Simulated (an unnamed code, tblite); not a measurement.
Cost and result up the ladder for Au(NCMe)H (C2H4AuN) (8 atoms). Total charge 0; singlet. Geometry: B3LYP-D4/def2-SVP.

```csv
atom,x (Å),y (Å),z (Å)
Au1,1.999,-0.772,-2.078
N2,0.577,-0.229,-0.598
C3,-0.196,0.071,0.205
C4,-1.170,0.451,1.216
H5,-1.907,1.146,0.786
H6,-0.663,0.945,2.059
H7,-1.695,-0.442,1.588
H8,3.055,-1.171,-3.177
```

The unnamed code on 4 threads of Arm Neoverse V1 on a shared host; xTB runs through tblite. Times are rough, summed over both states, and most runs start from the orbitals of an earlier one. PBE0-D4/def2-TZVP serves as the yardstick here, not as an exact answer. The other state is a doublet.

In the def2 sets Au takes a core potential; there is no spin–orbit coupling. The xTB rows come from tblite.

Raw xTB energies of ions are shifted by several eV.

```json
{"level": "GFN2-xTB", "functions": "25"}
{"level": "GFN1-xTB", "functions": "29"}
{"level": "PBE-D4/def2-TZVP (with forces)", "functions": "157", "wall time": "4 s"}
{"level": "PBE0-D4/def2-TZVP", "functions": "157", "wall time": "6.8 s"}
{"level": "r2SCAN-D4/def2-TZVP", "functions": "157", "wall time": "8.2 s"}
```

(1) Estimate what each level gives for the vertical IE (eV).

Results:

(1) 
```csv
level,vertical IE (eV),difference from PBE0-D4/def2-TZVP (eV)
GFN2-xTB,13.24,4.58
GFN1-xTB,13.70,5.04
PBE-D4/def2-TZVP (with forces),8.82,0.16
PBE0-D4/def2-TZVP,8.66,0.00
r2SCAN-D4/def2-TZVP,8.78,0.12
```
